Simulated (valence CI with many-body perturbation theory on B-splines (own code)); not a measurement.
## Gd25+: what the settings do

Computed by configuration interaction combined with many-body perturbation theory (CI+MBPT): three valence electrons over a frozen Dirac-Fock core [Kr], a basis of 6 s, 6 p, 5 d, 5 f, 1 g functions for each j, with the one-electron correlation potential Σ1, the two-electron term Σ2, the three-electron term Σ3, Breit, model QED; selected CI, second order for the rest, scaled by the run's own slope (own B-spline code, finite nucleus).

No measured spectrum was set against this ion. As an estimate, terms of the open shell hold to 2 to 4 % of their energy, and close levels can change places. Only levels of the ground parity were solved; by the run's estimate the other parity begins above the list, which can be wrong where configurations are misplaced.

The reference run has the lowest level (4d3/2^3) J=3/2 and an ionisation energy of 852.535 eV. Its largest variational space holds 2543 state functions.

Levels are named by their leading jj configuration (3d3/2^4 stands for four electrons in 3d with j = 3/2), which in mixed levels can hold well under half, so a name can repeat and another be missing. Letters in brackets count levels of one name in rising energy.

Changed runs:
A. factor on the speed of light 1 → 100; QED terms on → off
B. correlating orbitals by l 3 3 3 3 1 → 4 4 3 0 0; highest l with Σ1, explicit Σ2 and valence Breit (higher l get mean screening factors) 3 → 2
C. factor on the speed of light 1 → 100; QED terms on → off; hole-hole ladder in Σ2 on → off
D. scale of Σ1 1 → 0 (bad on purpose)

Excitation energies of the reference run in cm⁻¹, and shifts in cm⁻¹:

| Level | Reference | A | B | C | D |
| --- | --- | --- | --- | --- | --- |
| (4d3/2^2 4d5/2) J=5/2 [a] | 44980 | -44978 | -439 | -44978 | -452 |
| (4d3/2^2 4d5/2) J=3/2 | 63371 | -32788 | +346 | -30524 | -403 |
| (4d3/2^2 4d5/2) J=7/2 | 65744 | -65738 | -51 | -65738 | -519 |
| (4d3/2^2 4d5/2) J=9/2 | 71434 |  | +312 |  | -482 |
| (4d3/2^2 4d5/2) J=1/2 | 73738 | -43156 | +466 | -40892 | -442 |
| (4d3/2^2 4d5/2) J=5/2 [b] | 112143 | -81558 | +731 | -79294 | -633 |
| (4d3/2 4d5/2^2) J=7/2 [a] | 115416 | -79886 | +138 | -79414 | -876 |
| (4d3/2 4d5/2^2) J=9/2 | 122443 |  | +87 |  | -937 |
| (4d3/2 4d5/2^2) J=3/2 [a] | 134641 |  | +547 |  | -910 |
| (4d3/2 4d5/2^2) J=1/2 | 140911 | -94381 | +871 | -90397 | -920 |
| (4d3/2 4d5/2^2) J=11/2 | 146782 | -100170 | +827 | -101462 | -954 |
| (4d3/2 4d5/2^2) J=5/2 [a] | 153564 | -103088 | +1170 | -98737 | -845 |
| Ionisation energy (eV) | 852.535 | +0.306 | -0.150 | +0.126 | -2.568 |

A blank means that the level has no clear partner in that run.

Time and hardware: 5 timed runs behind this needed 20 to 30 s of wall time each (median 28 s), on one thread of Arm Neoverse V2. The hosts were shared with other jobs, which can slow a run.
